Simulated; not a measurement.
Values are calculated unless marked as measured or tabulated.
Cd4+, configuration [Ar] 3d10 4s1 4p6 4d8 4f1 (not the ground configuration). Level of theory: scalar-relativistic Kohn-Sham, B86b exchange with PBE correlation, spin-polarised, spherical densities, point nucleus; open shells are filled with parallel spins first (spin-orbit coupling, left out, can overturn this in heavy ions) (a radial shooting solver on a logarithmic mesh with Libxc functionals).

Local quantities along the radius. ELF = 1/(1 + alpha^2) is the electron localisation function; alpha = (tau - tau_W)/tau_unif compares the Pauli kinetic energy density with that of the uniform gas (summed over spins); -r V(r) is the screened charge that the Kohn-Sham potential of spin up presents (atomic units). tau is taken from the large components.

r (bohr)    ELF    alpha  -r V(r)
0.002148  0.999  0.02388    47.54
0.002461  0.999  0.02458    47.46
0.002842  0.999  0.02559    47.37
0.003283  0.999  0.02691    47.27
0.003791  0.999  0.02863    47.15
0.004378  0.999  0.03084    47.01
0.005056  0.999  0.03370    46.84
0.005839  0.999  0.03742    46.66
0.006744  0.998  0.04231    46.45
0.007788  0.998  0.04881    46.20
0.008995  0.997  0.05761    45.93
0.01031   0.995  0.06897    45.63
0.0119    0.993  0.08582    45.27
0.01374   0.988   0.1102    44.87
0.01587   0.979   0.1465    44.41
0.01833   0.961   0.2019    43.90
0.02117   0.923   0.2882    43.32
0.02445   0.848   0.4231    42.68
0.02824   0.717   0.6286    41.96
0.03261   0.545   0.9146    41.17
0.03766   0.396    1.236    40.28
0.04349   0.321    1.454    39.31
0.04983   0.328    1.432    38.32
0.05755   0.412    1.194    37.19
0.06646   0.550   0.9054    35.98
0.07676   0.676   0.6918    34.67
0.08864   0.747   0.5821    33.25
0.1024    0.752   0.5745    31.73
0.1182    0.680   0.6853    30.12
0.1365    0.524   0.9526    28.43
0.1577    0.362    1.327    26.66
0.1821    0.311    1.487    24.85
0.2086    0.393    1.242    23.15
0.241     0.569   0.8709    21.35
0.2783    0.711   0.6368    19.55
0.3214    0.768   0.5499    17.78
0.3712    0.738   0.5961    16.09
0.4286    0.576   0.8578    14.49
0.495     0.300    1.529    12.98
0.5717    0.181    2.124    11.54
0.6603    0.298    1.534    10.38
0.7625    0.571   0.8666    9.266
0.8806    0.717   0.6279    8.214
1.009     0.732   0.6058    7.328
1.165     0.667   0.7060    6.547
1.346     0.528   0.9458    5.936
1.554     0.330    1.424    5.475
1.795     0.150    2.376    5.141
2.073     0.055    4.164    4.911
2.394     0.023    6.548    4.755
2.765     0.015    8.174    4.646
3.193     0.012    9.097    4.565
3.687     0.009    10.68    4.489
4.224     0.005    13.90    4.439
4.879     0.002    21.14    4.401
5.634     0.001    38.09    4.346
6.507     0.000    83.72    4.269
7.515     0.000    231.8    4.187

On this mesh the ELF has minima near r = 0.043, 0.18, 0.57 bohr, which separate the shells, and maxima near 0.10 (0.75), 0.32 (0.77), 1.0 (0.73).

The run behind this took 0.2 s (wall time) on one thread (processor not recorded).
